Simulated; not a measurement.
Reactions of CH$_{8}$AlNOSi, SMILES `C[O][Al]([NH2])[SiH3]`.

Computed with an electronic-structure code on PBE0-D4/def2-TZVP structures; ΔE is electronic, products minus reactants. CCSD(T)/CBS adds triple-zeta CCSD(T) − MP2 to the extrapolated MP2 energy (def2 sets, frozen cores). This one scheme is used for every species. Functionals use def2-TZVPP. def2 core potentials past Kr. For Ge, In, Sc outer-core shells are correlated without core-valence functions, which leaves a few kJ/mol of doubt a bond. Scalar relativity is left out up to krypton. Each species was taken in one conformer, which may not be the lowest.

```
                                                                                             reaction  CCSD(T)/CBS(def2) (kJ/mol)
          `C[O][Al]([NH2])[SiH3]` + `F[SiH]1[SiH2]S1` → `C[Si]1(F)[SiH2]S1` + `[NH2][Al]([OH])[SiH3]`                        -116
          `C[O][Al]([NH2])[SiH3]` + `N[Si](F)(Cl)Cl` → `C[O][Al]([NH2])[NH2]` + `F[Si]([SiH3])(Cl)Cl`                           1
                                 `C[O][Al]([NH2])[SiH3]` + `COC=O` → `[NH2][AlH][SiH3]` + `COC(=O)OC`                         124
            `C[O][Al]([NH2])[SiH3]` + `CO[SiH2][GeH3]` → `C[O][Al]([NH2])[O]C` + `[SiH3][SiH2][GeH3]`                           ?
                   `C[O][Al]([NH2])[SiH3]` + `S[CH2][GeH3]` → `[SiH3]S[CH2][GeH3]` + `C[O][AlH][NH2]`                           ?
                                 `C[O][Al]([NH2])[SiH3]` + `C=NCS` → `C=NCS[SiH3]` + `C[O][AlH][NH2]`                         -49
`C[O][Al]([NH2])[SiH3]` + `[CH3][InH][CH2][SiH3]` → `[NH2][Al]([SiH3])[CH2][SiH3]` + `C[O][InH][CH3]`                           ?
                 `C[O][Al]([NH2])[SiH3]` + `B[Si](O)(F)Cl` → `B[Si](F)(Cl)O[SiH3]` + `C[O][AlH][NH2]`                         -94
      `C[O][Al]([NH2])[SiH3]` + `[OH][Sc]([Cl])[Cl]` → `C[O][Al]([OH])[SiH3]` + `[NH2][Sc]([Cl])[Cl]`                          20
                     `C[O][Al]([NH2])[SiH3]` + `O[SiH](S)Cl` → `[SiH3]O[SiH](S)Cl` + `C[O][AlH][NH2]`                         -93
```

(1) Fill in the missing values. (Estimate.)

Largest T1 diagnostic: 0.015, for `C[O][InH][CH3]`.

Results:

(1) The program gave: `C[O][Al]([NH2])[SiH3]` + `CO[SiH2][GeH3]` → `C[O][Al]([NH2])[O]C` + `[SiH3][SiH2][GeH3]`: -43.8 kJ/mol; `C[O][Al]([NH2])[SiH3]` + `S[CH2][GeH3]` → `[SiH3]S[CH2][GeH3]` + `C[O][AlH][NH2]`: -46.9 kJ/mol; `C[O][Al]([NH2])[SiH3]` + `[CH3][InH][CH2][SiH3]` → `[NH2][Al]([SiH3])[CH2][SiH3]` + `C[O][InH][CH3]`: +71.2 kJ/mol.

Wall times of runs on species here (5 to 15 atoms): PBE0-D4/def2-TZVPP single point (28 runs), 0.85 to 5.5 s each on 2 to 4 threads, plus one NVIDIA H100 GPU for one of the runs; PBE0-D4/def2-TZVP relaxation (28 runs), 5.5 s to 4.2 min each on 2 to 4 threads, plus one NVIDIA H100 GPU for one of the runs; PBE0-D4/def2-TZVP vibrational analysis (21 runs), 22 s to 5.1 min each on 2 to 4 threads; CCSD(T)/def2-TZVPP single point (28 runs), 4.9 s to 23 min each on 2 to 4 threads, plus one NVIDIA H100 GPU for 2 of the runs. They ran on various AMD EPYC, Arm Neoverse and Intel Xeon processors (where recorded). Some hosts and some GPUs were shared, so the times are rough. The program was a development build.
